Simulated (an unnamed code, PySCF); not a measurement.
Ce(amd)3 in two programs

Ce(amd)3 (singlet in the valence; each metal's 4f electrons, 1 of them, lie in its core potential, out of spins and levels), relaxed with PySCF 2.14.0, RKS r2SCAN, Ce lcecp-1-SVP with ECP47, N def2-SVP, C def2-SVP, H def2-SVP; non-relativistic Hamiltonian with scalar-relativistic core potentials where named; density fitting; no spin-orbit coupling:

```xyz
19

Ce    0.0000    0.0000    0.0000
N     2.2550    0.0000    1.1416
N     2.2550    0.0000   -1.1416
C     2.9297    0.0000    0.0000
H     4.0421    0.0000    0.0000
H     2.8428    0.0000    1.9689
H     2.8428    0.0000   -1.9689
N    -1.1275    1.9528    1.1416
N    -1.1275    1.9528   -1.1416
C    -1.4649    2.5372    0.0000
H    -2.0210    3.5005    0.0000
H    -1.4214    2.4619    1.9689
H    -1.4214    2.4619   -1.9689
N    -1.1275   -1.9528    1.1416
N    -1.1275   -1.9528   -1.1416
C    -1.4648   -2.5372    0.0000
H    -2.0210   -3.5005    0.0000
H    -1.4214   -2.4620    1.9689
H    -1.4214   -2.4620   -1.9689
```

There the HOMO–LUMO gap is 4.51 eV. The 4f levels lie in the core potential and are missing.

The same geometry by the unnamed code (PBE, PAW with the 4f shell of lanthanides and the 5f shell of actinides in the valence, a periodic box with 9 Å of vacuum; gaps over both spins; site moments in spheres, but by Gaussian weights under spin-orbit coupling, so that the two can't be compared; unpaired electrons at the start: 1, along z under spin-orbit coupling; the open shells may stand above their lowest state):

```
spin-orbit coupling  U on f (eV)  gap (eV)  spin moment on Ce1 (μB)  orbital moment of its f shell (μB)  largest force component (eV/Å)
            without            5      4.00                     0.95                                   –                            0.42
```

Task: What does the run without spin-orbit coupling and with U = 0 eV give?

Result: gap (eV): 0.33, spin moment on Ce1 (μB): 0.95, largest force component (eV/Å): 0.41. It took 58 s on 4 threads of Arm Neoverse V1 (shared host), peak memory 2.4 GiB.

Semilocal functionals tend to give orbital moments well under those of Hund's rules.

Without U the plane-wave gap ends on 4f levels, which the Gaussian run lacks; U moves filled and empty 4f levels apart, though the lowest empty ones can remain 4f.

The spin-orbit runs use fully relativistic datasets of their own, so changes of a few hundredths of an eV needn't come from the coupling.

No frequency check is given that shows the relaxed geometry to be a minimum. An lcecp potential fixes the number of 4f electrons, so in runs with it no electron can move into or out of that shell.
